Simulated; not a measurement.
Consider the cleavage of the Si–B bond: `CNB(F)[SiH3]` + `O[CH2][ZnH]` → `[SiH3]O[CH2][ZnH]` + `CNBF`.

Program: an electronic-structure code. Geometries: PBE0-D4/def2-TZVP. ΔE: electronic, gas phase. CBS: MP2 limit from def2 TZ/QZ plus the TZ coupled-cluster correction, frozen cores. This one scheme is used for every species. Functionals use def2-TZVPP. Scalar relativity is left out up to krypton. One conformer a species, not always the lowest.

| level | ΔE (eV) |
| --- | --- |
| PBE-D4 | -0.97 |
| ωB97M-V | -1.25 |
| r2SCAN | -1.16 |
| PBE0 | -1.08 |
| SCS-MP2/def2-TZVPP | -1.37 |
| CCSD(T)/def2-TZVPP | -1.24 |
| HF/CBS(def2) | -1.54 |
| CCSD/CBS(def2) | -1.27 |

Q: What does CCSD(T)/CBS give? (Best estimate.)

A: the program gave: -1.24 eV. The listed levels differ from it by 0.27, -0.01, 0.08, 0.16, -0.13, 0.00, -0.30, -0.03 eV.

Largest T1 diagnostic among the species: 0.014.

From PBE to PBE0 (25 % exact exchange), in def2-TZVPP and without D4, ΔE moves by −0.10 eV. In def2-TZVPP, CCSD(T) changes the Hartree–Fock value by +0.27 eV (the triples alone add +0.04 eV) and MP2 by +0.18 eV.

Wall times of runs on species here (7 to 12 atoms): PBE-D4/def2-TZVPP single point (4 runs), 1.9 to 2.6 s each; PBE0-D4/def2-TZVP vibrational analysis (3 runs), 85 s to 2.2 min each. They ran on 2 to 4 threads of various AMD EPYC and Arm Neoverse processors (where recorded). Some hosts were shared with other jobs. The program was a development build.
